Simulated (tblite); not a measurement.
[C14H48N2Se16Zn10]2- (supertetrahedron) at step 3 of a GFN2-xTB optimisation (tblite, gas phase), coordinates in Å:

```
  1 Zn   -0.250    0.080    2.890
  2 Zn   -3.088   -2.745    2.964
  3 Zn   -0.212    0.073   -2.660
  4 Zn   -0.232   -2.688    0.112
  5 Zn   -3.011    0.081    0.137
  6 Zn   -0.240    2.860    0.123
  7 Zn   -2.981    2.856   -2.636
  8 Zn    2.623   -2.747   -2.736
  9 Zn    2.547    0.078    0.095
 10 Zn    2.519    2.851    2.866
 11 Se   -1.620   -1.249    4.419
 12 Se    1.190    1.569    4.424
 13 Se   -1.659    1.582    1.550
 14 Se    1.231   -1.309    1.564
 15 Se   -1.599   -4.191    1.505
 16 Se   -4.548   -1.241    1.507
 17 Se   -1.678    1.532   -4.194
 18 Se    1.163   -1.249   -4.199
 19 Se   -1.679   -1.301   -1.336
 20 Se    1.221    1.593   -1.331
 21 Se    1.142   -4.193   -1.276
 22 Se   -4.539    1.539   -1.337
 23 Se    1.171    4.432    1.564
 24 Se   -1.669    4.437   -1.287
 25 Se    4.089   -1.241   -1.276
 26 Se    4.088    1.531    1.558
 27 C     2.344    0.381    5.503
 28 H     2.675   -0.445    4.902
 29 H     1.729    0.045    6.323
 30 H     3.165    0.979    5.851
 31 C     5.158   -2.446   -0.144
 32 H     4.558   -2.786    0.679
 33 H     5.987   -1.845    0.191
 34 H     5.498   -3.269   -0.753
 35 C    -5.618    2.692   -0.152
 36 H    -4.969    3.271    0.478
 37 H    -6.236    2.029    0.431
 38 H    -6.213    3.310   -0.800
 39 C    -5.618   -2.448    0.377
 40 H    -4.996   -2.865   -0.397
 41 H    -6.392   -1.825   -0.037
 42 H    -6.030   -3.218    1.009
 43 C    -0.488   -2.447    5.502
 44 H     0.487   -2.489    5.052
 45 H    -0.948   -3.419    5.538
 46 H    -0.457   -1.995    6.479
 47 C     5.161    2.690    0.378
 48 H     4.564    3.008   -0.456
 49 H     5.987    2.081    0.051
 50 H     5.497    3.518    0.975
 51 C    -0.487    5.509   -2.461
 52 H     0.343    4.910   -2.778
 53 H    -0.170    6.334   -1.853
 54 H    -1.087    5.837   -3.285
 55 C     0.032   -2.447   -5.276
 56 H    -0.755   -2.838   -4.658
 57 H     0.657   -3.232   -5.660
 58 H    -0.354   -1.827   -6.063
 59 C    -0.490    2.693   -5.277
 60 H    -0.946    3.662   -5.329
 61 H    -0.447    2.222   -6.243
 62 H     0.482    2.726   -4.821
 63 C    -2.793   -5.268    0.377
 64 H    -3.791   -5.229    0.780
 65 H    -2.394   -6.267    0.421
 66 H    -2.752   -4.878   -0.623
 67 C     2.333   -5.274   -0.145
 68 H     3.310   -5.309   -0.599
 69 H     1.882   -6.246   -0.117
 70 H     2.366   -4.829    0.831
 71 C     2.345    5.512    0.374
 72 H     3.314    5.558    0.833
 73 H     1.878    6.480    0.334
 74 H     2.384    5.050   -0.595
 75 N    -4.214    4.107   -3.873
 76 H    -4.590    4.833   -3.298
 77 H    -3.647    4.483   -4.608
 78 H    -4.942    3.530   -4.247
 79 N     3.757    4.103    4.103
 80 H     3.180    4.476    4.828
 81 H     4.484    3.529    4.479
 82 H     4.134    4.833    3.533
 83 C    -4.208   -3.855    4.089
 84 H    -5.181   -3.992    3.655
 85 H    -4.344   -3.416    5.062
 86 H    -3.769   -4.832    4.227
 87 C     3.744   -3.857   -3.861
 88 H     4.713   -4.012   -3.413
 89 H     3.900   -3.405   -4.824
 90 H     3.296   -4.824   -4.016
```

Question: What are the forces on the atoms (eV/Å)?

Answer: 
```
  1 Zn   -0.12   -0.10   -0.27
  2 Zn    0.06    0.07   -0.06
  3 Zn    0.08   -0.16    0.28
  4 Zn    0.00    0.16    0.02
  5 Zn    0.25   -0.10    0.07
  6 Zn   -0.02   -0.36    0.05
  7 Zn    0.40   -0.35    0.40
  8 Zn   -0.08    0.04    0.06
  9 Zn   -0.28   -0.12   -0.12
 10 Zn   -0.33   -0.40   -0.41
 11 Se   -0.03    0.31    0.35
 12 Se   -0.13    0.17    0.45
 13 Se   -0.20    0.23    0.19
 14 Se    0.30   -0.21    0.28
 15 Se    0.32   -0.34    0.08
 16 Se   -0.37    0.36    0.04
 17 Se   -0.14   -0.13   -0.48
 18 Se    0.05    0.34   -0.37
 19 Se   -0.24   -0.19   -0.23
 20 Se    0.30    0.40   -0.31
 21 Se   -0.32   -0.34   -0.06
 22 Se   -0.45   -0.14   -0.16
 23 Se   -0.14    0.50    0.09
 24 Se   -0.11    0.52    0.21
 25 Se    0.39    0.34   -0.06
 26 Se    0.49   -0.21    0.18
 27 C    -0.27    0.30   -0.25
 28 H     0.13   -0.29   -0.30
 29 H    -0.19   -0.14    0.23
 30 H     0.40    0.14    0.17
 31 C    -0.13    0.33   -0.23
 32 H    -0.29   -0.12    0.36
 33 H     0.31    0.10    0.24
 34 H     0.03   -0.20   -0.21
 35 C     0.26   -0.26   -0.31
 36 H     0.31    0.21    0.24
 37 H    -0.15   -0.23    0.22
 38 H    -0.27    0.32   -0.14
 39 C     0.24    0.26    0.10
 40 H     0.23   -0.10   -0.24
 41 H    -0.33    0.13   -0.27
 42 H    -0.08   -0.21    0.21
 43 C    -0.16    0.32   -0.23
 44 H     0.37   -0.06   -0.18
 45 H    -0.20   -0.33   -0.07
 46 H     0.12    0.08    0.38
 47 C    -0.20   -0.25    0.24
 48 H    -0.30    0.09   -0.32
 49 H     0.26   -0.18   -0.17
 50 H     0.19    0.41    0.15
 51 C    -0.30   -0.31    0.35
 52 H     0.35   -0.33   -0.13
 53 H     0.22    0.38    0.20
 54 H    -0.20    0.22   -0.49
 55 C     0.20    0.36    0.33
 56 H    -0.31   -0.15    0.30
 57 H     0.28   -0.29   -0.09
 58 H    -0.29    0.18   -0.39
 59 C    -0.31   -0.32    0.29
 60 H    -0.11    0.50   -0.06
 61 H     0.10   -0.13   -0.38
 62 H     0.37   -0.01    0.24
 63 C     0.31    0.19    0.20
 64 H    -0.31    0.08    0.18
 65 H     0.07   -0.37   -0.09
 66 H     0.01    0.17   -0.41
 67 C    -0.22    0.31   -0.28
 68 H     0.28    0.05   -0.18
 69 H    -0.15   -0.51    0.13
 70 H     0.01    0.21    0.46
 71 C    -0.29   -0.29    0.30
 72 H     0.44    0.06    0.10
 73 H    -0.10    0.39   -0.11
 74 H     0.01   -0.23   -0.34
 75 N     0.44   -0.38    0.30
 76 H    -0.31    0.48    0.13
 77 H     0.03    0.27   -0.41
 78 H    -0.42   -0.12   -0.26
 79 N    -0.34   -0.41   -0.49
 80 H    -0.20    0.31    0.50
 81 H     0.47   -0.13    0.31
 82 H     0.30    0.48   -0.08
 83 C     0.07   -0.18    0.09
 84 H    -0.51   -0.15   -0.05
 85 H    -0.13    0.05    0.40
 86 H    -0.02   -0.33    0.13
 87 C     0.13   -0.11    0.02
 88 H     0.36   -0.15   -0.02
 89 H     0.14    0.05   -0.42
 90 H    -0.02   -0.40   -0.15
```

The GFN2-xTB geometry optimisation behind this (90 atoms in its input) took 88 s on one thread of Arm Neoverse N1, with a peak memory of 0.15 GiB. The host was shared, so the time is rough.
